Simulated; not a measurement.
Results of a calculation; reference values are marked as such.
All-electron atom: Hs+ in [Rn] 5f11 6d6 7s2 7p2 (not the ground configuration). Level of theory: Dirac Kohn-Sham, PBEsol, spin-unpolarised, spherical densities, finite nucleus; open shells are shared between the two j in proportion to 2j + 1; Fermi nuclear charge, rms radius 5.97 fm (estimated from 0.836 A^(1/3) + 0.57 fm) (a radial shooting solver on a logarithmic mesh with Libxc functionals).

Unscreened Slater integrals over Kohn-Sham orbitals (eV). Large and small components are both included.

integral,value
"F0(7p3/2,7p3/2)",7.1212
"F2(7p3/2,7p3/2)",3.9080
"F0(7p3/2,7p1/2)",7.8002
"G2(7p3/2,7p1/2)",3.7403
"F0(7p3/2,7s1/2)",8.1934
"G1(7p3/2,7s1/2)",3.8439
"F0(7p3/2,6d5/2)",8.6476
"F2(7p3/2,6d5/2)",3.0067
"G1(7p3/2,6d5/2)",1.2876
"G3(7p3/2,6d5/2)",1.0620
"F0(7p1/2,7p1/2)",8.8426
"F0(7p1/2,7s1/2)",9.5100
"G1(7p1/2,7s1/2)",6.3590
"F0(7p1/2,6d5/2)",10.352
"G3(7p1/2,6d5/2)",2.2967
"F0(7s1/2,7s1/2)",10.413
"F0(7s1/2,6d5/2)",11.682
"G2(7s1/2,6d5/2)",4.0535
"F0(6d5/2,6d5/2)",14.172
"F2(6d5/2,6d5/2)",7.5932
"F4(6d5/2,6d5/2)",5.1172

The calculation behind this needed 0.28 s on one thread (processor not recorded).
